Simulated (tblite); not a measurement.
C$_{5}$H$_{5}$In (SMILES [In+].c1cc[cH-]c1), singlet, at a GFN2-xTB geometry (such geometries of metal compounds can be far from the true shape); GFN1-xTB in tblite 0.6.0.

Here is a job for tblite.
```
$ tblite run mol.xyz --method gfn1 --charge 0 --spin 0 --efield 0,0,0.1 --json tblite.json --no-restart

# file mol.xyz
11

In     0.67888364     0.06652861    -0.69612071
C     -0.46143151    -1.12339563     1.33101063
C     -1.46846475    -0.97907176     0.36270627
C     -1.74447993     0.39106146     0.22447001
C     -0.90803345     1.09352650     1.10733967
C     -0.11506591     0.15754054     1.79121939
H     -0.10797184    -2.05865723     1.74028790
H     -2.02090592    -1.78450338    -0.09907782
H     -2.54521715     0.81816594    -0.36166782
H     -0.95632523     2.15255020     1.31540836
H      0.54997521     0.37457570     2.61448844
```

The log (banner, timings and long lists left out):

```
xTB calculator
 | screened Coulomb repulsion
 | Coulomb electrostatics
 |  * isotropic Klopman-Ohno-Mataga-Nishimoto electrostatics
 |  * onsite third-order electrostatics
 | DFT-D3(BJ) dispersion correction
 | Interactions (1)
 | [1] electric field

halogen bonding energy    0.0000000000000E+00 Eh
repulsion energy          2.3600315575511E-01 Eh
dispersion energy        -4.1109416313921E-03 Eh
interaction energy        0.0000000000000E+00 Eh
number of electrons       2.8000000000000E+01 e
integral cutoff           4.0000000000000E+01 bohr

------------------------------------------------------------
  cycle        total energy    energy error   density error
------------------------------------------------------------
      1     -14.76780940449  -1.4999702E+01   4.3933927E-01
      2     -14.78125209967  -1.3442695E-02   2.5590273E-01
      3     -14.78143516709  -1.8306741E-04   4.3213719E-02
      4     -14.78218458167  -7.4941458E-04   1.2248385E-02
      5     -14.78244076285  -2.5618119E-04   3.2540238E-03
      6     -14.78244746139  -6.6985375E-06   7.7456165E-04
      7     -14.78244777148  -3.1008665E-07   1.8845774E-04
      8     -14.78244781401  -4.2537170E-08   3.2263472E-05
      9     -14.78244781596  -1.9464785E-09   5.7856970E-07
------------------------------------------------------------

electronic energy        -1.5014340030083E+01 Eh
total energy             -1.4782447815959E+01 Eh

Post processing:
 | Mayer-Wiberg bond orders

[Info] JSON dump of results written to 'tblite.json'
```
